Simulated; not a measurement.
Ionisation ladder of berkelium, from Bk73+ to Bk76+. Each ion is in the ground configuration listed by NIST, and IE = E(next ion) - E(this ion). Calculated with a radial shooting solver on a logarithmic mesh with Libxc functionals: Dirac Kohn-Sham, PBE, spin-unpolarised, spherical densities, finite nucleus; open shells are shared between the two j in proportion to 2j + 1; Fermi nuclear charge, rms radius 5.82 fm (estimated from 0.836 A^(1/3) + 0.57 fm).

\begin{tabular}{lrrrrrrr}
species & configuration & E (hartree) & IE, Delta-SCF (eV) & <r> HOMO (bohr) & IE, NIST (eV) & kind & error (eV) \\ \hline
Bk73+ & [Ar] 3d6 & -26422.2871 & 9352.9 & 0.124 & 9240 & theory & +112.9 \\
Bk74+ & [Ar] 3d5 & -26078.5742 & 9544.3 & 0.123 & 9420 & theory & +124.3 \\
Bk75+ & [Ar] 3d4 & -25727.8265 & 9737.1 & 0.123 & 9880 & theory & -142.9 \\
Bk76+ & [Ar] 3d3 & -25369.9939 & 9931.2 & 0.122 & 10070 & theory & -138.8 \\
\end{tabular}

Reference values: NIST Atomic Spectra Database (exp. = measured, semi-emp. = semi-empirical, theory = theoretical value adopted there). The ionisation energy per charge of the ion left behind rises most, in proportion, at Bk74+ ([Ar] 3d5), from 126.39 to 127.26 eV. Spin polarisation and multiplet splitting are left out, so open shells lie too high by an amount that depends on their filling. Sharing an open shell by 2j + 1 raises it above the true ground level by a part of the spin-orbit splitting, which enters the differences from NIST.

Beside tabulated values, note that spin-unpolarised runs miss the spin-polarisation part of the exchange energy of open shells.

Time and hardware: 5 timed runs behind this took 0.09 to 5.2 s of wall time each (median 0.1 s), on one thread (processor not recorded).
